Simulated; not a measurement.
Reactions of `CC[N](C)[InH][Cl]`.

Calculated with an electronic-structure code (gas phase, PBE0-D4/def2-TZVP geometries, no zero-point term in ΔE). CCSD(T)/CBS adds triple-zeta CCSD(T) − MP2 to the extrapolated MP2 energy (def2 sets, frozen cores). This one scheme is used for every species, atoms too. Functionals use def2-TZVPP. No spin–orbit coupling; open shells (•) take unrestricted orbitals. Spin–orbit coupling would lower the free atoms: a little for C, Cl; strongly for In. Elements past krypton have def2 core potentials. For In, Se outer-core shells are correlated without core-valence functions, so the limit isn't a true one: a few kJ/mol of doubt a bond, and 10 to 20 or more in all where bonds break to atoms. Scalar relativity is left out up to krypton. Each species was taken in one conformer, which may not be the lowest.

```
                                                            reaction  CCSD/CBS(def2) (eV)  B2PLYP (eV)  PBE0-D4 (eV)  HF/CBS(def2) (eV)
            `CC[N](C)[InH][Cl]` → `[CH3]`• + `[CH2][N](C)[InH][Cl]`•                 3.01         2.84          3.03               1.68
                          `CC[N](C)[InH][Cl]` → `CC(C)[NH][InH][Cl]`                -0.46        -0.42         -0.43              -0.45
       `CC[N](C)[InH][Cl]` + H–F → `[F][InH][Cl]` + ethylmethylamine                -0.44        -0.57         -0.50              -0.88
    `CC[N](C)[InH][Cl]` + CH₃OH → `C[O][InH][Cl]` + ethylmethylamine                -0.15        -0.22         -0.17              -0.36
                  `CC[N](C)[InH][Cl]` → 3 C• + Cl• + 9 H• + In• + N•                53.81        53.76         54.66              39.64
      `CC[N](C)[InH][Cl]` + HCl → `[Cl][InH][Cl]` + ethylmethylamine                -1.05        -1.11         -1.13              -1.49
      `CC[N](C)[InH][Cl]` + H₂O → `[OH][InH][Cl]` + ethylmethylamine                -0.17        -0.29         -0.22              -0.46
     `CC[N](C)[InH][Cl]` + CH₄ → `[CH3][InH][Cl]` + ethylmethylamine                 0.34         0.31          0.27               0.14
`CC[N](C)[InH][Cl]` + `C[SeH]` → `C[Se][InH][Cl]` + ethylmethylamine                -1.03        -1.04         -1.11              -1.24
```

Give the CCSD(T)/CBS values in the same order. (Best estimate.)

Computed: 3.12, -0.45, -0.38, -0.12, 54.61, -0.98, -0.13, 0.40, -0.99 eV.

Largest T1 diagnostic: 0.016, for `C[O][InH][Cl]`.

Wall times of runs on species here (2 to 15 atoms): PBE0-D4/def2-TZVPP single point (17 runs), 0.15 to 15 s each on 2 to 4 threads, plus one NVIDIA H100 GPU for 2 of the runs; PBE0-D4/def2-TZVP relaxation (17 runs), 0.65 s to 3.3 min each on 2 to 4 threads, plus one NVIDIA H100 GPU for 3 of the runs; CCSD(T)/def2-TZVPP single point (17 runs), 0.25 s to 3.6 min each on 2 to 4 threads, plus one NVIDIA H100 GPU for 3 of the runs; PBE0-D4/def2-TZVP vibrational analysis (15 runs), 0.8 s to 2.7 min each on 2 to 4 threads, plus one NVIDIA H100 GPU for one of the runs. The processor was AMD EPYC 7R13 (where recorded). Some hosts and some GPUs were shared, so the times are rough. The program was a development build.
